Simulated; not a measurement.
Basis-set extrapolation for `C#C[SiH](F)F` (PBE0-D4/def2-TZVP geometry, frozen core, the Gaussian-basis code of the program). Multiplicity 1, RHF reference.

```tsv
	def2-TZVPP	def2-QZVPP
HF	-564.935820	-564.958198
MP2 correlation	-0.907939	-0.985607
CCSD(T) correlation	-0.957994	not run
```

Energies in hartree. Use E(X) = E(∞) + A·exp(−7.88·√X) for Hartree–Fock and E(X) = E(∞) + B·X^(−2.97) for correlation, with X = 3 and 4, and add CCSD(T) minus MP2 of the smaller set to the MP2 limit.

Problem. What is the CCSD(T) energy at the basis-set limit?

Solution. HF limit: -564.958198 + (-0.022378) × 0.13774 = -564.96128. MP2 limit: -0.985607 + (-0.077668) × 0.74074 = -1.04314. Higher-order term: -0.957994 − (-0.907939) = -0.05005. Total: -566.05447 hartree, 100.8 kcal/mol below CCSD(T)/def2-TZVPP.

Wall-clock times of runs on this molecule (7 atoms): PBE0-D4/def2-TZVPP single point, 2.7 s; PBE0-D4/def2-TZVP vibrational analysis, 67 s. They ran on 2 threads (processor not recorded). The program was a development build.
